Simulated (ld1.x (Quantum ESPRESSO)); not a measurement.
## samarium: PAW pseudisation with LDA (PZ), scalar-relativistic reference atom.

* Element: Sm
* Generator: ld1.x (Quantum ESPRESSO) 7.5
* Type: PAW
* Functional: LDA (PZ)
* Relativity: scalar-relativistic
* Frozen core: [Kr] 4d10
* Valence charge: 16
* Reference configuration: 4f6 5s2 5p6 5d0 6s1 6p1
* Partial waves: 5s (bound): rcut 1.80, rcutus 2.25 bohr; 6s (bound): rcut 1.80, rcutus 2.25 bohr; 5p (bound): rcut 2.25, rcutus 2.45 bohr; 6p (bound): rcut 2.25, rcutus 2.45 bohr; 5d (bound, empty): rcut 1.85, rcutus 2.40 bohr; 5d channel at 2.7 Ry: rcut 1.85, rcutus 2.40 bohr; 4f (bound): rcut 1.35, rcutus 1.60 bohr; 4f channel at 0.8 Ry: rcut 1.35, rcutus 1.60 bohr
* Local potential: all-electron potential smoothed inside 2.30 bohr (lloc = -1)
* Core correction: Bessel-smoothed model core inside 1.45 bohr
* Augmentation charge: GAUSS, radius 1.05 bohr

What the tests gave:

```json
{
  "Configuration tests": "test run stopped at test 8 of 9 (negative rho)",
  "Lowest eigenvalue of the overlap operator": "-1.23 (d channel); it is negative, so in a basis up to 400 Ry S is not positive definite and the file is unfit for use"
}
```

The ghost test of this file was not conclusive. Its overlap operator is not positive definite in a basis up to 400 Ry (lowest eigenvalue p -0.18, d -1.23), so the file is unfit for use: the generalised eigenproblem breaks down once the basis is large enough, and its test numbers describe a broken file.

Generation and tests took about 3.9 s on one core of a shared server CPU.
